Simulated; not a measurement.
Reaction (redistribution): `[OH][GeH2][CH2][SiH](O)F` + `O[SiH2]F` → `[OH][GeH2][F]` + `O[SiH2]C[SiH](O)F`

Isolated molecules relaxed with PBE0-D4/def2-TZVP; ΔE leaves out vibrations. CBS: MP2 limit from def2 TZ/QZ plus the TZ coupled-cluster correction, frozen cores. Functionals use def2-TZVPP. B3LYP here is the variant with VWN-RPA as its local correlation; programs differ in this. For Ge outer-core shells are correlated without core-valence functions, which leaves a few kJ/mol of doubt a bond. Scalar relativity is left out up to krypton. One conformer a species, not always the lowest.

Is it downhill or uphill in electronic energy at CCSD(T)/CBS, and by how much? (Best estimate.)

Computed: Uphill: ΔE = +79.0 kJ/mol.

What do these levels give: PBE-D4, r2SCAN-D4, B3LYP-D4, B2PLYP, B3LYP, HF/def2-TZVPP, MP2/def2-TZVPP, CCSD/def2-TZVPP, CCSD(T)/def2-TZVPP, HF/def2-QZVPP, MP2/CBS(def2), CCSD/CBS(def2)? (Estimate.)

Computed: PBE-D4 64.7, r2SCAN-D4 68.7, B3LYP-D4 70.6, B2PLYP 72.8, B3LYP 70.3, HF/def2-TZVPP 71.3, MP2/def2-TZVPP 78.1, CCSD/def2-TZVPP 76.4, CCSD(T)/def2-TZVPP 75.9, HF/def2-QZVPP 70.6, MP2/CBS(def2) 81.2, CCSD/CBS(def2) 79.5 kJ/mol.

Largest T1 diagnostic among the species: 0.012.

In def2-TZVPP, CCSD(T) changes the Hartree–Fock value by +4.6 kJ/mol (the triples alone add −0.5 kJ/mol) and MP2 changes it by +6.8 kJ/mol. From PBE to PBE0 (25 % exact exchange), in def2-TZVPP and without D4, ΔE moves by +3.6 kJ/mol.

Wall-clock times of runs on species here (6 to 13 atoms): PBE0-D4/def2-TZVPP single point (4 runs), 1.4 to 4.8 s each on 2 threads, plus one NVIDIA H100 GPU for 2 of the runs; PBE0-D4/def2-TZVP vibrational analysis (2 runs), 38 to 44 s each on 2 threads. The processor was AMD EPYC 7R13 (where recorded). Some hosts and some GPUs were shared, and the program was a development build.
